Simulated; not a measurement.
Species: neutral moscovium. Configuration: [Rn] 5f13 6d10 7s2 7p4 (a chosen configuration; the ground configuration is not known). Calculated with a radial shooting solver on a logarithmic mesh with Libxc functionals: scalar-relativistic Kohn-Sham, SCAN, spin-polarised, spherical densities, finite nucleus; open shells are filled with parallel spins first (spin-orbit coupling, left out, can overturn this in heavy ions); meta-GGA in the generalised Kohn-Sham scheme; Fermi nuclear charge, rms radius 6.1 fm (estimated from 0.836 A^(1/3) + 0.57 fm).

Normalised radial functions P(r) = r R(r), r in bohr:

r            7p up
0.0006014   0.0011
0.0008282   0.0017
0.001141    0.0028
0.001558    0.0044
0.002146    0.0070
0.002955    0.0111
0.00407     0.0173
0.005604    0.0264
0.007718    0.0390
0.01054     0.0542
0.01452     0.0701
0.02        0.0792
0.02754     0.0695
0.03792     0.0283
0.05222    -0.0421
0.07135    -0.1007
0.09825    -0.0808
0.1353      0.0432
0.1863      0.1439
0.2566      0.0419
0.3534     -0.1704
0.4866     -0.1348
0.6648      0.1668
0.9156      0.3043
1.261       0.0077
1.736      -0.4386
2.391      -0.6620
3.293      -0.5671
4.499      -0.3272
6.195      -0.1207
8.532      -0.0263

7p up: eigenvalue -6.057 eV, 5 radial nodes at r = 0.0436, 0.123, 0.273, 0.567, 1.27 bohr, <r> = 3.00 bohr, 90 % of the charge inside 4.43 bohr.

The calculation behind this took 0.46 s of wall time on one thread (processor not recorded).
